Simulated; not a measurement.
Reactions of `FCS`.

Calculated with an electronic-structure code (gas phase, PBE0-D4/def2-TZVP geometries, no zero-point term in ΔE). CCSD(T)/CBS is the MP2 limit (def2-TZVPP, def2-QZVPP) plus CCSD(T) − MP2 in def2-TZVPP, frozen cores. This one scheme is used for every species. Functionals use def2-TZVPP. B3LYP here is the variant with VWN-RPA as its local correlation; programs differ in this. def2 core potentials past Kr. For Te outer-core shells are correlated without core-valence functions, which leaves a few kJ/mol of doubt a bond. Each species was taken in one conformer, which may not be the lowest.

```json
{"reaction": "`FCS` + H₂Te → `SC[TeH]` + H–F", "B3LYP-D4 (kJ/mol)": "-34", "CCSD(T)/CBS(def2) (kJ/mol)": "-53"}
{"reaction": "`FCS` + NH₃ → `NCS` + H–F", "B3LYP-D4 (kJ/mol)": "4", "CCSD(T)/CBS(def2) (kJ/mol)": "-8"}
{"reaction": "`FCS` + `CBS` → `CBSCF` + H₂S", "B3LYP-D4 (kJ/mol)": "0", "CCSD(T)/CBS(def2) (kJ/mol)": "-1"}
{"reaction": "`FCS` + `O=CO` → `O=COCF` + H₂S", "B3LYP-D4 (kJ/mol)": "11", "CCSD(T)/CBS(def2) (kJ/mol)": "11"}
```

Largest T1 diagnostic: 0.016, for `O=CO`.

Wall-clock times of runs on species here: PBE0-D4/def2-TZVP vibrational analysis (9 runs), 1.2 to 85 s each. They ran on 2 threads of various AMD EPYC and Arm Neoverse processors (where recorded). Some shared hosts; development build.
